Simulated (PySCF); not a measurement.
Choosing a molecule for a target property.

All species are isolated and taken at one optimised geometry, non-relativistic unless stated; the electronic structure was computed with PySCF and density fitting.

Dipoles, sizes and rotational constants follow the conformer. The torsions of the flexible species, by atom-mapped SMILES:
- `[CH3:1][CH2:2][n:3]1[n:4][cH:5][c:6]([CH3:7])[n:8]1`: C1–C2–N3–N4 -89°
- `[CH3:1][CH:2]([CH3:3])[n:4]1[cH:5][n:6][n:7][cH:8]1`: C1–C2–N4–C5 62°
- `[F:1][P:2]([F:3])[P:4]([SiH3:5])[SiH3:6]`: F1–P2–P4–Si5 -176°
- `[O:1]=[C:2]1[O:3][C@@H:4]([C:5]([F:6])([F:7])[F:8])[CH:9]=[C:10]1[F:11]`: O3–C4–C5–F6 177°
- `[CH3:1][O:2][C@@:3]([CH3:4])([F:5])[C:6]#[N:7]`: C1–O2–C3–C4 179°
- `[F:1][C:2]1=[CH:3][O:4][CH:5]=[C:6]([C:7]([F:8])([F:9])[F:10])[O:11]1`: C5–C6–C7–F8 120°

Question: Wanted: lowest singlet excitation above 6 eV (TDDFT PBE0/def2-SVPD) and smallest rotational constant above 1.3 GHz (GFN2-xTB), at GFN2-xTB geometries. Which candidate meets both?
A. `CO[C@@](C)(F)C#N`
B. `CC(C)n1cnnc1`
C. `CCn1ncc(C)n1`
D. `O=C1O[C@@H](C(F)(F)F)C=C1F`
E. `FP(F)P([SiH3])[SiH3]`

Answer: A. Computed values:
| species | lowest singlet excitation | smallest rotational constant |
| --- | --- | --- |
| FP(F)P([SiH3])[SiH3] | 4.42 eV | 0.845 GHz |
| O=C1O[C@@H](C(F)(F)F)C=C1F | 5.00 eV | 0.660 GHz |
| CC(C)n1cnnc1 | 5.71 eV | 1.426 GHz |
| CCn1ncc(C)n1 | 6.36 eV | 1.206 GHz |
| CO[C@@](C)(F)C#N | 7.68 eV | 1.991 GHz |

Question: Wanted: static isotropic polarisability below 78 au (PBE0/def2-SVPD) and electronic spatial extent ⟨r²⟩ about the centre of nuclear charge above 1000 bohr² (PBE0/def2-SVPD), at GFN2-xTB geometries. Which candidate meets both?
A. `FP(F)P([SiH3])[SiH3]`
B. `O=C1O[C@@H](C(F)(F)F)C=C1F`
C. `CO[C@@](C)(F)C#N`
D. `CCn1ncc(C)n1`
E. `CC(C)n1cnnc1`

Answer: B. Computed values:
| species | static isotropic polarisability | electronic spatial extent ⟨r²⟩ about the centre of nuclear charge |
| --- | --- | --- |
| CO[C@@](C)(F)C#N | 57.0 au | 702 bohr² |
| O=C1O[C@@H](C(F)(F)F)C=C1F | 65.5 au | 1584 bohr² |
| CC(C)n1cnnc1 | 76.0 au | 956 bohr² |
| CCn1ncc(C)n1 | 79.4 au | 1049 bohr² |
| FP(F)P([SiH3])[SiH3] | 109.0 au | 1363 bohr² |

Question: Wanted: HOMO–LUMO gap above 7.2 eV (PBE0/def2-SVPD) and HOMO energy below -8 eV (PBE0/def2-SVPD), at GFN2-xTB geometries. Which candidate meets both?
A. `CO[C@@](C)(F)C#N`
B. `FC1=COC=C(C(F)(F)F)O1`
C. `CCN1N=CC(C)=N1`
D. `Cn1nc(c(n1)C)C`
E. `O=C1O[C@@H](C(F)(F)F)C=C1F`

Answer: A. Computed values:
```csv
species,HOMO–LUMO gap,HOMO energy
FC1=COC=C(C(F)(F)F)O1,5.44 eV,-6.61 eV
O=C1O[C@@H](C(F)(F)F)C=C1F,6.80 eV,-8.99 eV
Cn1nc(c(n1)C)C,7.09 eV,-6.90 eV
CCN1N=CC(C)=N1,7.24 eV,-7.19 eV
CO[C@@](C)(F)C#N,9.04 eV,-9.15 eV
```

Question: Wanted: dipole moment above 3.4 D (PBE0/def2-SVPD) and lowest triplet excitation (Tamm–Dancoff) above 5 eV (TDA PBE0/def2-SVPD), at GFN2-xTB geometries. Which candidate meets both?
A. `CCn1ncc(C)n1`
B. `C1=C(F)OC(C(F)(F)F)=CO1`
C. `c1(C)nn(C)nc1C`
D. `FP(F)P([SiH3])[SiH3]`
E. `CC(C)n1cnnc1`
F. `FC([C@H]1C=C(C(=O)O1)F)(F)F`

Answer: E. Computed values:
```csv
species,dipole moment,lowest triplet excitation (Tamm–Dancoff)
c1(C)nn(C)nc1C,0.24 D,4.64 eV
CCn1ncc(C)n1,0.42 D,4.78 eV
C1=C(F)OC(C(F)(F)F)=CO1,2.50 D,3.06 eV
FP(F)P([SiH3])[SiH3],2.84 D,3.69 eV
FC([C@H]1C=C(C(=O)O1)F)(F)F,4.05 D,3.95 eV
CC(C)n1cnnc1,6.50 D,5.08 eV
```

Cost: 7 timed runs behind this (TDDFT PBE0/def2-SVPD; inputs of 12 to 17 atoms) took 18 s to 2.8 min of wall time each (median 44 s), on one thread of various Arm Neoverse and Intel Xeon processors (where recorded). Some hosts were shared with other jobs.
